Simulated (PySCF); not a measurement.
F2O2W, charge -2, singlet, geometry from GFN2-xTB of the parent state (such geometries of metal compounds can be far from the true shape) (the multiplicity is a formal guess) (core potentials on W) (in this run its highest filled SCF level lies above zero, so its values depend strongly on the basis, on diffuse functions most of all); R2SCAN/def2-SVP (PySCF).

PySCF was given this input:
```python
from pyscf import gto, scf, dft

mol = gto.Mole()
mol.atom = '''
    W     0.124372   -0.026689    0.042043
    O     1.374432   -0.372679   -1.059240
    O     0.515292   -0.032840    1.698040
    F    -1.069149    1.506489   -0.518813
    F    -1.633223   -0.926582   -0.394692
'''
mol.basis = 'def2-svp'
mol.ecp = {'W': 'def2-svp'}
mol.charge = -2
mol.spin = 0
mol.verbose = 4
mol.build()

mf = dft.RKS(mol)
mf.xc = 'r2scan'
mf.kernel()
```

It wrote (shortened):

```
PySCF version 2.14.0

[INPUT] verbose = 4
[INPUT] num. atoms = 5
[INPUT] num. electrons = 50
[INPUT] charge = -2
[INPUT] spin (= nelec alpha-beta = 2S) = 0
[INPUT] symmetry False subgroup None
[INPUT] Mole.unit = angstrom
[INPUT] Symbol           X                Y                Z      unit          X                Y                Z       unit  Magmom
[INPUT]  1 W      0.124372000000  -0.026689000000   0.042043000000 AA    0.235029017564  -0.050434900539   0.079449755455 Bohr   0.0
[INPUT]  2 O      1.374432000000  -0.372679000000  -1.059240000000 AA    2.597300056838  -0.704261242377  -2.001673500184 Bohr   0.0
[INPUT]  3 O      0.515292000000  -0.032840000000   1.698040000000 AA    0.973760754179  -0.062058605931   3.208830548556 Bohr   0.0
[INPUT]  4 F     -1.069149000000   1.506489000000  -0.518813000000 AA   -2.020398796353   2.846851619670  -0.980414479864 Bohr   0.0
[INPUT]  5 F     -1.633223000000  -0.926582000000  -0.394692000000 AA   -3.086344170341  -1.750986211952  -0.745859783557 Bohr   0.0

nuclear repulsion = 213.089941606307
number of shells = 36
number of NR pGTOs = 153
number of NR cGTOs = 88
basis = def2-svp
ecp = {'W': 'def2-svp'}

******** <class 'pyscf.dft.rks.RKS'> ********
method = RKS
initial guess = minao
damping factor = 0
level_shift factor = 0
DIIS = <class 'pyscf.scf.diis.CDIIS'>
diis_start_cycle = 1
diis_space = 8
diis_damp = 0
SCF conv_tol = 1e-09
SCF conv_tol_grad = None
SCF max_cycles = 50
direct_scf = True
direct_scf_tol = 1e-13
XC library pyscf.dft.libxc version 7.1.2
    S. Lehtola, C. Steigemann, M. J. T. Oliveira, and M. A. L. Marques,  SoftwareX 7, 1–5 (2018)
XC functionals = r2scan
    J. W. Furness, A. D. Kaplan, J. Ning, J. P. Perdew, and J. Sun,  J. Phys. Chem. Lett. 11, 8208–8215 (2020)
    J. W. Furness, A. D. Kaplan, J. Ning, J. P. Perdew, and J. Sun,  J. Phys. Chem. Lett. 11, 9248–9248 (2020)
    J. W. Furness, A. D. Kaplan, J. Ning, J. P. Perdew, and J. Sun,  J. Phys. Chem. Lett. 11, 8208–8215 (2020)
    J. W. Furness, A. D. Kaplan, J. Ning, J. P. Perdew, and J. Sun,  J. Phys. Chem. Lett. 11, 9248–9248 (2020)
radial grids:
    Treutler-Ahlrichs [JCP 102, 346 (1995); DOI:10.1063/1.469408] (M4) radial grids

becke partition: Becke, JCP 88, 2547 (1988); DOI:10.1063/1.454033
pruning grids: <function nwchem_prune>
grids dens level: 3
symmetrized grids: False
atomic radii adjust function: <function treutler_atomic_radii_adjust>
small_rho_cutoff = 0
Set gradient conv threshold to 3.16228e-05
Initial guess from minao.
tot grids = 81000
init E= -404.536997617638
  HOMO = -0.364593995113616  LUMO = -0.320877734307196  gap/eV = 1.18958
cycle= 1 E= -416.351012075599  delta_E= -11.8  |g|= 1.69  |ddm|= 7.28
  HOMO = 0.408057384088115  LUMO = 0.423800157008873  gap/eV = 0.42838
cycle= 2 E= -413.607897102789  delta_E= 2.74  |g|= 3.92  |ddm|=  5.6
  HOMO = 0.327974888320561  LUMO = 0.379248968951528  gap/eV = 1.39524
cycle= 3 E= -416.5047705884  delta_E= -2.9  |g|=  1.2  |ddm|= 4.07
  HOMO = 0.239831674366233  LUMO = 0.32778780911466  gap/eV = 2.39341
cycle= 4 E= -416.88621774018  delta_E= -0.381  |g|= 0.342  |ddm|= 4.87
  HOMO = 0.269147207220346  LUMO = 0.352281463351524  gap/eV = 2.26220
cycle= 5 E= -416.914836531761  delta_E= -0.0286  |g|= 0.0711  |ddm|= 0.862
  HOMO = 0.267432329628441  LUMO = 0.350592997527532  gap/eV = 2.26292
cycle= 6 E= -416.91560012767  delta_E= -0.000764  |g|= 0.0435  |ddm|= 0.087
  HOMO = 0.270488919286013  LUMO = 0.352847200291317  gap/eV = 2.24108
cycle= 7 E= -416.915991682683  delta_E= -0.000392  |g|= 0.0163  |ddm|= 0.138
  HOMO = 0.26937458297461  LUMO = 0.351799364659951  gap/eV = 2.24289
cycle= 8 E= -416.916054741007  delta_E= -6.31e-05  |g|= 0.00186  |ddm|= 0.0312
  HOMO = 0.269132277783523  LUMO = 0.351610396084854  gap/eV = 2.24434
cycle= 9 E= -416.916055515979  delta_E= -7.75e-07  |g|= 0.000475  |ddm|= 0.00342
  HOMO = 0.269073396699849  LUMO = 0.351554531174586  gap/eV = 2.24443
cycle= 10 E= -416.916055469011  delta_E= 4.7e-08  |g|= 0.000687  |ddm|= 0.000861
  HOMO = 0.269071988207291  LUMO = 0.351552080824382  gap/eV = 2.24440
cycle= 11 E= -416.916055567664  delta_E= -9.87e-08  |g|= 3.85e-05  |ddm|= 0.000527
  HOMO = 0.26907010419707  LUMO = 0.351549459602342  gap/eV = 2.24438
cycle= 12 E= -416.916055567985  delta_E= -3.21e-10  |g|= 8.19e-06  |ddm|= 4.85e-05
  HOMO = 0.269067588146925  LUMO = 0.35154767885925  gap/eV = 2.24440
Extra cycle  E= -416.916055567788  delta_E= 1.97e-10  |g|= 2.98e-05  |ddm|= 9.12e-05
converged SCF energy = -416.916055567788
```
